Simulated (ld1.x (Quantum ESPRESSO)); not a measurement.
# Scattering properties, PAW potential for lanthanum

| Item | Value |
| --- | --- |
| Element | La (Z = 57) |
| Generator | ld1.x (Quantum ESPRESSO) 7.5 |
| Type | PAW |
| Functional | LDA (PZ) |
| Relativity | scalar-relativistic |
| Frozen core | [Kr] 4d10 |
| Valence charge | 11 |
| Reference configuration | 4f0 5s2 5p6 5d1 6s2 6p0 |
| Partial waves | 5s (bound): rcut 2.20, rcutus 2.65 bohr; 6s (bound): rcut 2.20, rcutus 2.65 bohr; 5p (bound): rcut 2.75, rcutus 3.55 bohr; 6p (bound, empty): rcut 2.75, rcutus 3.55 bohr; 5d (bound): rcut 2.80, rcutus 3.75 bohr; 5d channel at 0.95 Ry: rcut 2.80, rcutus 3.75 bohr; 4f (bound, empty): rcut 1.30, rcutus 1.55 bohr; 4f channel at 0.65 Ry: rcut 1.30, rcutus 1.55 bohr |
| Local potential | all-electron potential smoothed inside 3.30 bohr (lloc = -1) |
| Core correction | a·sin(br)/r model core inside 1.55 bohr |
| Augmentation charge | PSQ, inside the norm-conserving radii |

The phase is arctan(r·u′/u) with u = r·R(r), unwrapped; energies in Ry, scanned from -5 to 5 Ry. A pole is an energy at which the radial function vanishes at the test radius. The pseudo phase is shifted by a multiple of π to meet the all-electron one at the reference energy, and phase errors are pseudo minus all-electron; the curves can meet again beyond the range given. Levels narrower than the energy grid can be missing from the lists of poles.

```csv
channel,radius (bohr),reference energy (Ry),"poles, all-electron","poles, pseudo",unbroken range about the reference energy with phases within 0.05 rad,phase error 1 Ry above the reference energy (rad)
p,4.06,-0.10,"-1.63, 1.36","-1.63, 0.76, 4.85",below 0.1,-0.202
d,4.06,-0.24,"0.00, 2.71","0.00, 1.75, 4.20",below 1.2,-0.002
f,4.06,-0.34,"-0.32, 1.71, 4.73","-0.32, 1.72",below 2.7,+0.000
```

The ghost test of this file was not conclusive. Its overlap operator is not positive definite in a basis up to 400 Ry (lowest eigenvalue s -0.40, p -0.05), so the file is unfit for use: the generalised eigenproblem breaks down once the basis is large enough, and its test numbers describe a broken file.

Phases in the p channel:

```csv
E (Ry),all-electron,pseudo
-5.00,1.456,1.454
-4.74,1.452,1.450
-4.48,1.448,1.446
-4.22,1.444,1.442
-3.96,1.439,1.437
-3.70,1.434,1.431
-3.44,1.428,1.425
-3.18,1.421,1.417
-2.92,1.413,1.409
-2.66,1.403,1.398
-2.40,1.390,1.385
-2.14,1.371,1.365
-1.88,1.331,1.324
-1.62,-1.602,-1.604
-1.36,-1.772,-1.779
-1.10,-1.817,-1.825
-0.84,-1.869,-1.878
-0.58,-1.948,-1.957
-0.32,-2.103,-2.108
-0.06,-2.522,-2.523
0.20,-3.645,-3.740
0.46,-4.307,-4.436
0.72,-4.524,-4.682
0.98,-4.626,-4.860
1.24,-4.689,-5.133
1.50,-4.736,-6.030
1.76,-4.778,-7.185
2.02,-4.821,-7.502
2.28,-4.873,-7.623
2.54,-4.950,-7.689
2.80,-5.097,-7.730
3.06,-5.521,-7.760
3.32,-6.795,-7.782
3.58,-7.426,-7.800
3.84,-7.613,-7.814
4.10,-7.698,-7.826
4.36,-7.748,-7.837
4.62,-7.783,-7.846
4.88,-7.808,-7.855
```

Run time: the run behind this needed 3.4 s of wall time on one thread (processor not recorded).
